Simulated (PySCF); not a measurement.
The PySCF input:
```python
from pyscf import gto, scf, mcscf
import numpy

mol = gto.Mole()
mol.atom = '''
    C     2.804446   -0.422334   -0.358451
    C     1.430524   -1.009412   -0.667531
    Si    0.007410    0.039795    0.030328
    O     0.055718    1.596970   -0.475990
    O     0.231189   -0.056110    1.650269
    C    -1.719085   -0.540331   -0.513517
    C    -2.844400    0.207754    0.194922
    H     2.918666    0.556230   -0.820995
    H     3.596399   -1.067911   -0.734630
    H     2.932472   -0.311568    0.715019
    H     1.381527   -2.016132   -0.255848
    H     1.322990   -1.110088   -1.747820
    H     0.847696    2.116797   -0.362805
    H    -0.387079    0.356989    2.248060
    H    -1.831938   -0.402841   -1.587635
    H    -1.829159   -1.608340   -0.323875
    H    -2.752811    1.276456    0.020315
    H    -2.809397    0.030612    1.268223
    H    -3.817267   -0.118282   -0.169360
'''
mol.basis = 'sto-3g'
mol.charge = 0
mol.spin = 0
mol.verbose = 4
mol.build()

mf = scf.RHF(mol)
mf.kernel()
mc = mcscf.CASSCF(mf, 4, 4)
mc.kernel()
occ = numpy.linalg.eigvalsh(mc.fcisolver.make_rdm1(mc.ci, mc.ncas, mc.nelecas))[::-1]
ss = mc.fcisolver.spin_square(mc.ci, mc.ncas, mc.nelecas)[0]
print('natural occupations', occ.round(4), ' <S^2>', round(ss, 4))
```

Problem. What SCF-reference Mulliken (on the basis functions themselves) charges in atom order does CASSCF(4,4)/STO-3G (PySCF) give?

Solution. C1 -0.18, C2 -0.30, Si3 1.14, O4 -0.53, O5 -0.53, C6 -0.30, C7 -0.18, H8 0.05, H9 0.06, H10 0.06, H11 0.05, H12 0.04, H13 0.17, H14 0.17, H15 0.05, H16 0.04, H17 0.06, H18 0.05, H19 0.06

Problem. Estimate the SCF-reference HOMO energy that CASSCF(4,4)/STO-3G returns for this input.

Solution. -8.78 eV

Problem. Estimate the nuclear repulsion energy that CASSCF(4,4)/STO-3G returns for this input.

Solution. 413.8443 Eh

Problem. Give the number of basis functions at the level CASSCF(4,4)/STO-3G.

Solution. 51

Problem. What is the computed natural occupations of the active orbitals (CASSCF(4,4)/STO-3G)?

Solution. 1.98, 1.98, 0.02, 0.02

Problem. What SCF-reference HOMO-LUMO gap does CASSCF(4,4)/STO-3G give?

Solution. 21.48 eV
